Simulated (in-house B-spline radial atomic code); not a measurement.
Whole-atom quantities along the 4-electron series, configuration [He] 2s2. Breit and QED terms are first order and not part of the total energy; the density at the nucleus is averaged over the nuclear charge. Computed with a B-spline radial code for spherical atoms: Dirac-Hartree-Fock, average of the configuration, finite nuclei.

```json
{"ion": "Pb78+", "Z": "82", "E/Z² (Eh)": "-1.3718", "Σ<r²> (bohr²)": "0.010581", "n(0)/Z³ (bohr⁻³)": "4.3083", "Lamb diamagnetic shielding (ppm)": "4534.81", "repulsion over attraction": "0.0071898", "Breit energy (eV)": "274.6", "self-energy (eV)": "522.64", "vacuum polarisation (eV)": "-110.63", "Dirac less non-relativistic energy (Eh)": "-946.91"}
{"ion": "Bi79+", "Z": "83", "E/Z² (Eh)": "-1.3764", "Σ<r²> (bohr²)": "0.010242", "n(0)/Z³ (bohr⁻³)": "4.4917", "Lamb diamagnetic shielding (ppm)": "4622.65", "repulsion over attraction": "0.0070897", "Breit energy (eV)": "286.02", "self-energy (eV)": "547.86", "vacuum polarisation (eV)": "-117.77", "Dirac less non-relativistic energy (Eh)": "-1000.08"}
{"ion": "Po80+", "Z": "84", "E/Z² (Eh)": "-1.381", "Σ<r²> (bohr²)": "0.0099155", "n(0)/Z³ (bohr⁻³)": "4.6767", "Lamb diamagnetic shielding (ppm)": "4712.23", "repulsion over attraction": "0.0069918", "Breit energy (eV)": "297.8", "self-energy (eV)": "574.13", "vacuum polarisation (eV)": "-125.33", "Dirac less non-relativistic energy (Eh)": "-1055.69"}
{"ion": "At81+", "Z": "85", "E/Z² (Eh)": "?", "Σ<r²> (bohr²)": "?", "n(0)/Z³ (bohr⁻³)": "?", "Lamb diamagnetic shielding (ppm)": "?", "repulsion over attraction": "?", "Breit energy (eV)": "?", "self-energy (eV)": "?", "vacuum polarisation (eV)": "?", "Dirac less non-relativistic energy (Eh)": "?"}
{"ion": "Rn82+", "Z": "86", "E/Z² (Eh)": "-1.3907", "Σ<r²> (bohr²)": "0.0092965", "n(0)/Z³ (bohr⁻³)": "5.0564", "Lamb diamagnetic shielding (ppm)": "4896.93", "repulsion over attraction": "0.0068018", "Breit energy (eV)": "322.52", "self-energy (eV)": "629.96", "vacuum polarisation (eV)": "-141.81", "Dirac less non-relativistic energy (Eh)": "-1174.68"}
{"ion": "Fr83+", "Z": "87", "E/Z² (Eh)": "-1.3957", "Σ<r²> (bohr²)": "0.0090029", "n(0)/Z³ (bohr⁻³)": "5.2882", "Lamb diamagnetic shielding (ppm)": "4992.51", "repulsion over attraction": "0.0067092", "Breit energy (eV)": "335.49", "self-energy (eV)": "659.63", "vacuum polarisation (eV)": "-150.86", "Dirac less non-relativistic energy (Eh)": "-1238.46"}
{"ion": "Ra84+", "Z": "88", "E/Z² (Eh)": "-1.4008", "Σ<r²> (bohr²)": "0.0087194", "n(0)/Z³ (bohr⁻³)": "5.5226", "Lamb diamagnetic shielding (ppm)": "5090.16", "repulsion over attraction": "0.0066185", "Breit energy (eV)": "348.87", "self-energy (eV)": "690.56", "vacuum polarisation (eV)": "-160.45", "Dirac less non-relativistic energy (Eh)": "-1305.12"}
{"ion": "Ac85+", "Z": "89", "E/Z² (Eh)": "-1.406", "Σ<r²> (bohr²)": "0.0084452", "n(0)/Z³ (bohr⁻³)": "5.8113", "Lamb diamagnetic shielding (ppm)": "5190.4", "repulsion over attraction": "0.0065291", "Breit energy (eV)": "362.71", "self-energy (eV)": "722.8", "vacuum polarisation (eV)": "-170.73", "Dirac less non-relativistic energy (Eh)": "-1375.07"}
{"ion": "Th86+", "Z": "90", "E/Z² (Eh)": "?", "Σ<r²> (bohr²)": "?", "n(0)/Z³ (bohr⁻³)": "?", "Lamb diamagnetic shielding (ppm)": "?", "repulsion over attraction": "?", "Breit energy (eV)": "?", "self-energy (eV)": "?", "vacuum polarisation (eV)": "?", "Dirac less non-relativistic energy (Eh)": "?"}
{"ion": "Pa87+", "Z": "91", "E/Z² (Eh)": "-1.4169", "Σ<r²> (bohr²)": "0.0079243", "n(0)/Z³ (bohr⁻³)": "6.3686", "Lamb diamagnetic shielding (ppm)": "5397.49", "repulsion over attraction": "0.0063555", "Breit energy (eV)": "391.69", "self-energy (eV)": "791.45", "vacuum polarisation (eV)": "-193.08", "Dirac less non-relativistic energy (Eh)": "-1524.27"}
{"ion": "U88+", "Z": "92", "E/Z² (Eh)": "-1.4225", "Σ<r²> (bohr²)": "0.0076772", "n(0)/Z³ (bohr⁻³)": "6.5795", "Lamb diamagnetic shielding (ppm)": "5503.94", "repulsion over attraction": "0.0062716", "Breit energy (eV)": "406.82", "self-energy (eV)": "828.02", "vacuum polarisation (eV)": "-205.05", "Dirac less non-relativistic energy (Eh)": "-1603.38"}
{"ion": "Np89+", "Z": "93", "E/Z² (Eh)": "-1.4283", "Σ<r²> (bohr²)": "0.007437", "n(0)/Z³ (bohr⁻³)": "6.9838", "Lamb diamagnetic shielding (ppm)": "5614.8", "repulsion over attraction": "0.0061878", "Breit energy (eV)": "422.55", "self-energy (eV)": "866.22", "vacuum polarisation (eV)": "-218.28", "Dirac less non-relativistic energy (Eh)": "-1687.24"}
{"ion": "Pu90+", "Z": "94", "E/Z² (Eh)": "?", "Σ<r²> (bohr²)": "?", "n(0)/Z³ (bohr⁻³)": "?", "Lamb diamagnetic shielding (ppm)": "?", "repulsion over attraction": "?", "Breit energy (eV)": "?", "self-energy (eV)": "?", "vacuum polarisation (eV)": "?", "Dirac less non-relativistic energy (Eh)": "?"}
{"ion": "Am91+", "Z": "95", "E/Z² (Eh)": "-1.4402", "Σ<r²> (bohr²)": "0.0069808", "n(0)/Z³ (bohr⁻³)": "7.5802", "Lamb diamagnetic shielding (ppm)": "5842.41", "repulsion over attraction": "0.0060262", "Breit energy (eV)": "455.34", "self-energy (eV)": "947.76", "vacuum polarisation (eV)": "-246.45", "Dirac less non-relativistic energy (Eh)": "-1864.58"}
{"ion": "Cm92+", "Z": "96", "E/Z² (Eh)": "-1.4464", "Σ<r²> (bohr²)": "0.0067626", "n(0)/Z³ (bohr⁻³)": "8.045", "Lamb diamagnetic shielding (ppm)": "5962.22", "repulsion over attraction": "0.0059462", "Breit energy (eV)": "472.65", "self-energy (eV)": "991.21", "vacuum polarisation (eV)": "-262.34", "Dirac less non-relativistic energy (Eh)": "-1960.24"}
{"ion": "Bk93+", "Z": "97", "E/Z² (Eh)": "-1.4528", "Σ<r²> (bohr²)": "0.0065515", "n(0)/Z³ (bohr⁻³)": "8.4641", "Lamb diamagnetic shielding (ppm)": "6084.58", "repulsion over attraction": "0.0058679", "Breit energy (eV)": "490.44", "self-energy (eV)": "1036.52", "vacuum polarisation (eV)": "-279.02", "Dirac less non-relativistic energy (Eh)": "-2059.68"}
{"ion": "Cf94+", "Z": "98", "E/Z² (Eh)": "-1.4593", "Σ<r²> (bohr²)": "0.006347", "n(0)/Z³ (bohr⁻³)": "8.8823", "Lamb diamagnetic shielding (ppm)": "6210.08", "repulsion over attraction": "0.005791", "Breit energy (eV)": "508.79", "self-energy (eV)": "1083.74", "vacuum polarisation (eV)": "-296.67", "Dirac less non-relativistic energy (Eh)": "-2163.38"}
{"ion": "Es95+", "Z": "99", "E/Z² (Eh)": "-1.466", "Σ<r²> (bohr²)": "0.0061486", "n(0)/Z³ (bohr⁻³)": "9.3484", "Lamb diamagnetic shielding (ppm)": "6339.41", "repulsion over attraction": "0.0057151", "Breit energy (eV)": "527.75", "self-energy (eV)": "1132.97", "vacuum polarisation (eV)": "-315.55", "Dirac less non-relativistic energy (Eh)": "-2271.89"}
{"ion": "Fm96+", "Z": "100", "E/Z² (Eh)": "-1.4729", "Σ<r²> (bohr²)": "0.0059563", "n(0)/Z³ (bohr⁻³)": "9.8126", "Lamb diamagnetic shielding (ppm)": "6472.18", "repulsion over attraction": "0.0056404", "Breit energy (eV)": "547.3", "self-energy (eV)": "1184.34", "vacuum polarisation (eV)": "-335.53", "Dirac less non-relativistic energy (Eh)": "-2385.01"}
{"ion": "Md97+", "Z": "101", "E/Z² (Eh)": "-1.4799", "Σ<r²> (bohr²)": "0.0057696", "n(0)/Z³ (bohr⁻³)": "10.339", "Lamb diamagnetic shielding (ppm)": "6609.3", "repulsion over attraction": "0.0055665", "Breit energy (eV)": "567.51", "self-energy (eV)": "1238", "vacuum polarisation (eV)": "-356.95", "Dirac less non-relativistic energy (Eh)": "-2503.44"}
{"ion": "No98+", "Z": "102", "E/Z² (Eh)": "-1.4872", "Σ<r²> (bohr²)": "0.0055882", "n(0)/Z³ (bohr⁻³)": "10.9", "Lamb diamagnetic shielding (ppm)": "6750.65", "repulsion over attraction": "0.0054936", "Breit energy (eV)": "588.38", "self-energy (eV)": "1294.09", "vacuum polarisation (eV)": "-379.8", "Dirac less non-relativistic energy (Eh)": "-2627.18"}
{"ion": "Lr99+", "Z": "103", "E/Z² (Eh)": "-1.4946", "Σ<r²> (bohr²)": "0.0054125", "n(0)/Z³ (bohr⁻³)": "11.44", "Lamb diamagnetic shielding (ppm)": "6895.68", "repulsion over attraction": "0.005422", "Breit energy (eV)": "609.88", "self-energy (eV)": "1352.78", "vacuum polarisation (eV)": "-403.91", "Dirac less non-relativistic energy (Eh)": "-2755.99"}
{"ion": "Rf100+", "Z": "104", "E/Z² (Eh)": "-1.5023", "Σ<r²> (bohr²)": "0.0052415", "n(0)/Z³ (bohr⁻³)": "12.074", "Lamb diamagnetic shielding (ppm)": "7046.09", "repulsion over attraction": "0.0053509", "Breit energy (eV)": "632.14", "self-energy (eV)": "1414.29", "vacuum polarisation (eV)": "-429.89", "Dirac less non-relativistic energy (Eh)": "-2891.04"}
```

(1) Fill in the row of At81+.

(2) Fill in the row of Th86+.

(3) Fill in the row of Pu90+.

(4) With what power of Z does the column «self-energy (eV)» change over this range?

## Answers

(1) E/Z² (Eh): -1.3858; Σ<r²> (bohr²): 0.0096002; n(0)/Z³ (bohr⁻³): 4.8983; Lamb diamagnetic shielding (ppm): 4803.9; repulsion over attraction: 0.0068955; Breit energy (eV): 309.99; self-energy (eV): 601.48; vacuum polarisation (eV): -133.4; Dirac less non-relativistic energy (Eh): -1114.04.

(2) E/Z² (Eh): -1.4114; Σ<r²> (bohr²): 0.0081808; n(0)/Z³ (bohr⁻³): 6.0251; Lamb diamagnetic shielding (ppm): 5292.19; repulsion over attraction: 0.006442; Breit energy (eV): 376.94; self-energy (eV): 756.41; vacuum polarisation (eV): -181.42; Dirac less non-relativistic energy (Eh): -1447.66.

(3) E/Z² (Eh): -1.4341; Σ<r²> (bohr²): 0.0072055; n(0)/Z³ (bohr⁻³): 7.2227; Lamb diamagnetic shielding (ppm): 5726.63; repulsion over attraction: 0.0061067; Breit energy (eV): 438.65; self-energy (eV): 906.12; vacuum polarisation (eV): -231.78; Dirac less non-relativistic energy (Eh): -1773.62.

(4) A fit of the logarithm of its size against log Z from Z = 82 to 104 has slope 4.18. One-loop self-energy scales as Z⁴F(Zα), where F varies slowly.

Cost: 46 timed runs behind this took 0.01 to 0.4 s of wall time each (median 0.08 s), on one thread (processor not recorded).
